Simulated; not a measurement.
A nudged elastic band was laid between two geometries of H2 + H4OSiZn (9 atoms, charge 0, multiplicity 1).

The calculation used RKS BHLYP-D4/def2-SVP.

```
movable images  : 5
climbing image  : yes
spring          : 5.0 eV/Å²
optimiser       : quadratic models (default)
start path      : through a guess of the saddle point
force threshold : 0.05 eV/Å
iteration limit : 60
end points      : relaxed
```

First end point:

```xyz
9
Properties=species:S:1:pos:R:3
Zn -0.043 -0.142 -0.637
Si 2.085 -0.500 0.325
O -1.617 0.231 -1.389
H -3.092 1.410 1.058
H -2.740 1.181 0.428
H 1.980 -1.297 1.574
H 2.744 0.787 0.665
H 2.981 -1.235 -0.603
H -2.299 -0.435 -1.421
```

Last end point:

```xyz
9
Properties=species:S:1:pos:R:3
Zn -2.009 0.392 -0.296
Si 1.274 -0.233 0.613
O -0.575 0.343 -1.355
H 0.007 0.283 1.201
H -3.243 0.456 0.591
H 2.161 -0.484 1.782
H 1.938 0.769 -0.240
H 1.056 -1.534 -0.049
H -0.609 0.008 -2.246
```

(1) Which bonds break or form, and what moves?

(2) Give the energies along the band, and the barrier.

(3) What is the geometry of the highest image?

## Answers

(1) Bonds broken: Zn1–Si2, H4–H5. Bonds formed: Zn1–H5, Si2–H4. H2 + H4OSiZn becomes H2OZn + H4Si.

(2) The run converged. The highest image is number 4 of 0 to 6, 2.35 eV above the first end and 2.48 eV above the last; the last end lies 0.14 eV below the first. Neighbouring images differ by up to 2.3 eV, so the band resolves the path poorly. A vibrational analysis at the climbing image gives one clearly imaginary mode, 1577i cm⁻¹: a first-order saddle point. The orbitals stay closed-shell, which can raise the energy where a bond breaks towards radicals; this wasn't checked here.

| image | path coordinate (Å) | energy (eV) | Zn1–Si2 (Å) | H4–H5 (Å) | Zn1–H5 (Å) |
| --- | --- | --- | --- | --- | --- |
| 0 | 0.00 | 0.00 | 2.36 | 0.76 | 3.19 |
| 1 | 1.41 | 0.00 | 2.36 | 0.76 | 3.06 |
| 2 | 2.83 | 0.04 | 2.36 | 0.75 | 2.68 |
| 3 | 4.24 | 0.19 | 2.36 | 0.75 | 2.72 |
| 4 | 5.65 | 2.35 | 2.65 | 1.18 | 1.72 |
| 5 | 7.41 | 0.02 | 3.49 | 2.64 | 1.52 |
| 6 | 9.17 | -0.14 | 3.46 | 3.31 | 1.52 |

(3) 
```xyz
9
Properties=species:S:1:pos:R:3:forces:R:3
Zn -1.026 0.111 -0.447 -0.02 0.00 -0.01
Si 1.401 -0.143 0.594 0.00 0.00 -0.01
O -1.504 0.223 -2.154 0.00 0.01 0.02
H -0.491 -0.013 1.052 0.01 0.01 0.03
H -1.664 0.089 1.154 0.00 -0.01 -0.01
H 1.655 -0.425 2.032 0.00 0.00 -0.01
H 2.107 1.116 0.244 0.00 -0.01 0.00
H 1.968 -1.266 -0.195 0.01 0.00 0.01
H -2.446 0.310 -2.280 0.00 0.00 -0.01
```

The run took 4.9 min on 2 threads of Intel(R) Xeon(R) Platinum 8488C (Sapphire Rapids) (shared host), peak memory 0.22 GiB.
